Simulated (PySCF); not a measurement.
Ranking problems on computed properties.

Each SMILES stands for a single optimised conformer of the isolated species, non-relativistic unless stated. Electronic properties by PySCF.

Dipoles, sizes and rotational constants follow the conformer. The torsions of the flexible species, by atom-mapped SMILES:
- `[OH:1][c:2]1[cH:3][n:4][se:5][cH:6]1`: H–O1–C2–C3 180°
- `[CH2:1]=[CH:2]/[CH:3]=[CH:4]\[Br:5]`: C1–C2–C3–C4 180°

The conformers of `N#C[C@@]1(F)CCCNC1=O` aren't listed.

Question: Rank by HOMO–LUMO gap, lowest first (B3LYP/def2-SVPD at PBE0-D3(BJ)/def2-SVP geometries).
A. `Oc1cn[se]c1`
B. `C=C1C[C@H]1Br`
C. `N#C[C@@]1(F)CCCNC1=O`
D. `C#C[C@H](C)Br`

Answer: A (5.11 eV), B (6.05 eV), D (6.41 eV), C (6.54 eV).

Question: By how much do the two ends of that ranking differ?

Answer: By 1.43 eV, between `N#C[C@@]1(F)CCCNC1=O` and `Oc1cn[se]c1`.

Question: Rank by dipole moment, lowest first (B3LYP/def2-SVPD at PBE0-D3(BJ)/def2-SVP geometries).
A. `C[C@H]1C=C1Br`
B. `Oc1cn[se]c1`
C. `C=C/C=C\Br`
D. `C1(=C)C[C@H]1Br`

Answer: A (1.08 D), C (1.41 D), D (1.87 D), B (3.26 D).

Question: Rank by vertical ionisation energy, highest first (ΔSCF B3LYP/def2-SVPD at PBE0-D3(BJ)/def2-SVP geometries).
A. `C[C@H]1C=C1Br`
B. `C=C1C[C@H]1Br`
C. `c1n[se]cc1O`
D. `N#C[C@@]1(F)CCCNC1=O`
E. `Br[C@]12C[C@H]1C2`
F. `C#C[C@H](C)Br`

Answer: D (10.04 eV), F (9.92 eV), B (9.53 eV), A (9.14 eV), E (9.03 eV), C (8.69 eV).

Question: Rank by HOMO energy, lowest first (B3LYP/def2-SVPD at PBE0-D3(BJ)/def2-SVP geometries).
A. `BrC1[C@H](C=1)C`
B. `C#C[C@H](C)Br`
C. `C(=C/C=C)/Br`
D. `C=C1C[C@H]1Br`
E. `Oc1cn[se]c1`

Answer: B (-7.62 eV), D (-7.33 eV), A (-6.93 eV), C (-6.59 eV), E (-6.46 eV).

Question: By how much do the two ends of that ranking differ?

Answer: By 1.16 eV, between `Oc1cn[se]c1` and `C#C[C@H](C)Br`.

Question: Rank by smallest rotational constant, highest first (PBE0-D3(BJ)/def2-SVP).
A. `Oc1cn[se]c1`
B. `[NH3+][AlH2-][Br]`
C. `C=C1C[C@H]1Br`
D. `Br[C@]12C[C@H]1C2`
E. `C=C/C=C\Br`

Answer: B (2.104 GHz), D (1.814 GHz), C (1.544 GHz), A (1.400 GHz), E (1.207 GHz).

Question: Give the two extremes of that set in cm⁻¹.

Answer: `C=C/C=C\Br`: 0.0403 cm⁻¹; `[NH3+][AlH2-][Br]`: 0.0702 cm⁻¹.

Question: Rank by static isotropic polarisability, lowest first (B3LYP/def2-SVPD at PBE0-D3(BJ)/def2-SVP geometries).
A. `C=C/C=C\Br`
B. `C=C1C[C@H]1Br`
C. `Br[C@]12C[C@H]1C2`
D. `N#C[C@@]1(F)CCCNC1=O`

Answer: C (66.2 au), B (71.8 au), A (78.8 au), D (83.1 au).

Question: Give the two extremes of that set as polarisability volumes in Å³.

Answer: `Br[C@]12C[C@H]1C2`: 9.81 Å³; `N#C[C@@]1(F)CCCNC1=O`: 12.31 Å³.

Wall time of the runs: PBE0-D3(BJ)/def2-SVP geometry optimisation (5 runs, 8 to 10 atoms), 22 to 54 s each; TDDFT B3LYP/def2-SVPD (7 runs, 9 to 17 atoms), 47 s to 10 min each. They ran on one thread of Arm Neoverse N1 or Arm Neoverse V1 (where recorded). Each time covers all that its run computed. Some hosts were shared with other jobs.
